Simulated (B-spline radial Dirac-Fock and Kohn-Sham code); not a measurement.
Binding energies of Bk⁷⁺ at several levels of theory

System: berkelium as Bk⁷⁺, configuration [Rn] 5f4.

The density-functional columns are spherical, spin-unpolarised Dirac-Kohn-Sham results without Breit or QED terms: −ε is minus the orbital energy of the initial state and ΔSCF the difference of two total energies. The reference in the last column comes from Dirac-Fock ΔSCF + Breit + QED. All numbers are from a radial finite-basis atomic code, in eV; a selection of levels is shown. The Kohn-Sham columns are given as differences from the reference. For the 1s level of heavy atoms much of the gap between ΔSCF and the reference is the Breit and QED part, -888.3 eV here; for other levels the error of the functional can be larger.

```
level  PBE −ε − DF  PBE ΔSCF − DF  LDA −ε − DF  LDA ΔSCF − DF  Dirac-Fock
    K       +138.7         +988.3        +44.2         +890.2    131666.4
   L1       -173.5           -6.8       -189.5          -22.4     25385.7
   L2        -97.2         +122.8       -105.4         +114.7     24489.3
   L3       -157.3           +7.6       -160.3           +4.8     19553.8
   M1       -122.5          -69.6       -126.8          -73.7      6675.2
   M2        -97.5          -39.9        -99.4          -41.7      6268.6
   M3       -102.1          -53.4       -102.6          -53.8      5106.2
   M4        -77.2          -18.6        -77.0          -18.3      4476.1
   M5        -80.9          -25.2        -80.6          -24.9      4250.5
   N1        -75.9          -50.6        -77.9          -52.6      1875.5
   N2        -65.3          -39.8        -66.2          -40.7      1688.6
   N3        -63.8          -40.8        -64.6          -41.6      1374.6
   N4        -48.9          -25.6        -49.0          -25.7      1079.5
   N5        -48.7          -26.0        -48.8          -26.1      1022.8
   N6        -27.2           -3.3        -26.7           -2.9       632.5
   N7        -27.6           -4.1        -27.2           -3.6       617.6
   O1        -32.5          -18.4        -32.3          -18.1       522.7
   O2        -26.3          -12.4        -25.8          -11.9       444.8
   O3        -26.8          -14.1        -26.9          -14.1       365.8
   O4        -14.7           -2.7        -14.5           -2.5       247.4
   O5        -14.6           -2.9        -14.5           -2.8       235.2
 O6,7         -7.6           +2.3         -7.4           +2.6       109.0
   P1        -11.5           -2.9        -11.1           -2.5       158.8
   P2         -6.8           +1.3         -6.4           +1.7       130.2
   P3         -6.2           +1.1         -5.9           +1.5       112.5
```

Values without a named source are computed, but for edge energies of neutral atoms, which are taken from tables.

Cost: one of the runs behind this took 11 s of wall time on one thread of Intel Xeon 6975P-C (Granite Rapids). The host was shared with other jobs.
